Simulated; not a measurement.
Species: MoH2, charge 0, multiplicity 3. 
Structure (B3LYP-D3(BJ)/def2-TZVP minimum search):
```xyz
3

Mo     0.0406     0.0076     0.0174
H     -0.6358    -1.5272    -0.2721
H     -1.0683     1.2085    -0.4574
```
Charge 0, spin multiplicity 3 (an excited spin state: the ground state of MoH2 is a quintet).

Property: vertical electron affinity (to the quartet state of charge -1; a negative value means that the extra electron is unbound and the number depends on the basis; each state is the SCF solution reached for its spin; the UHF <S^2> is 4.72 for the quartet (pure: 3.75) and 3.01 for the triplet (pure: 2.00); for the quartet T1 is 0.077; for the triplet the Hartree-Fock reference is unstable and T1 is 0.048), in eV. Conventions: valence correlation only, UHF/UKS for unpaired electrons, spin-orbit terms neglected. Frozen are the shells of the preceding noble gas and the d and f shells that filled before the atom's block. Past Kr the def2 sets carry scalar-relativistic core potentials. Rows without aug- sets lack part of the diffuse shells that anions need, so they hang on the basis. 

```json
[
 {"level": "PBE/def2-TZVPD", "program": "unnamed code", "vertical electron affinity (eV)": "1.13"},
 {"level": "r2SCAN/def2-TZVPD", "program": "unnamed code", "vertical electron affinity (eV)": "(withheld)"},
 {"level": "CAM-B3LYP/def2-TZVPD", "program": "unnamed code", "vertical electron affinity (eV)": "1.13"},
 {"level": "wB97X-V/def2-TZVPD", "program": "unnamed code", "vertical electron affinity (eV)": "1.04"},
 {"level": "B2PLYP/def2-TZVPD", "program": "unnamed code", "vertical electron affinity (eV)": "(withheld)"},
 {"level": "CCSD/def2-SVPD", "program": "unnamed code", "vertical electron affinity (eV)": "0.78"},
 {"level": "CCSD/def2-TZVPPD", "program": "unnamed code", "vertical electron affinity (eV)": "1.09"},
 {"level": "CCSD(T)/def2-SVPD", "program": "unnamed code", "vertical electron affinity (eV)": "(withheld)"},
 {"level": "CCSD(T)/def2-QZVPPD", "program": "unnamed code", "vertical electron affinity (eV)": "0.76"}
]
```

Problem. Some entries are withheld; supply them.

Solution. 
- r2SCAN/def2-TZVPD, vertical electron affinity (eV): 1.15
- B2PLYP/def2-TZVPD, vertical electron affinity (eV): 1.05
- CCSD(T)/def2-SVPD, vertical electron affinity (eV): 0.44
